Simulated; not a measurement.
Born–Oppenheimer molecular dynamics of CH6AlFSi2 (11 atoms, charge 0, multiplicity 1). It starts from a relaxed structure.

These are results of an electronic-structure code, RKS PBE/STO-3G, not measurements.

```
ensemble        : NVT, Langevin thermostat
time step       : 2.5 fs
steps asked     : 40
set temperature : 1000 K
friction        : 0.01 /fs
seed            : 161952
```

First frame:

```xyz
11
Properties=species:S:1:pos:R:3
F 2.252 -2.482 0.822
Al 1.199 -1.285 0.419
Si 0.288 0.600 1.371
C -0.769 0.752 -0.234
Si -0.146 -0.692 -1.351
H -0.569 0.548 2.557
H 1.111 1.798 1.546
H -1.844 0.645 -0.012
H -0.645 1.735 -0.720
H 0.453 -0.157 -2.574
H -1.265 -1.520 -1.803
```

How far do the bonds stretch over the last three quarters of this one trajectory? (Pairs bonded in most of those frames.)


| bond | mean (Å) | spread (Å) | shortest | longest |
| --- | --- | --- | --- | --- |
| F1–Al2 | 1.641 | 0.040 | 1.58 | 1.72 |
| Al2–Si3 | 2.295 | 0.031 | 2.26 | 2.36 |
| Al2–Si5 | 2.348 | 0.083 | 2.23 | 2.47 |
| Si3–C4 | 1.923 | 0.047 | 1.87 | 2.03 |
| Si3–H6 | 1.476 | 0.040 | 1.40 | 1.56 |
| Si3–H7 | 1.475 | 0.066 | 1.37 | 1.58 |
| C4–Si5 | 1.939 | 0.072 | 1.83 | 2.07 |
| C4–H8 | 1.117 | 0.043 | 1.04 | 1.19 |
| C4–H9 | 1.120 | 0.070 | 0.98 | 1.23 |
| Si5–H10 | 1.509 | 0.138 | 1.25 | 1.72 |
| Si5–H11 | 1.473 | 0.047 | 1.39 | 1.55 |

Mean temperature of the second half: 740 K. The mean temperature of the second half is 26 % below the set value. A step of 2.5 fs is long for free X–H stretches (periods near 10 fs) and can bias their spread and the temperature. A run of 0.1 ps of so small a system gives no equilibrium averages. Limits of this set-up: minimal basis.

Run time: 62 s on 1 thread of Arm Neoverse V2, on a shared host, peak memory 0.084 GiB.
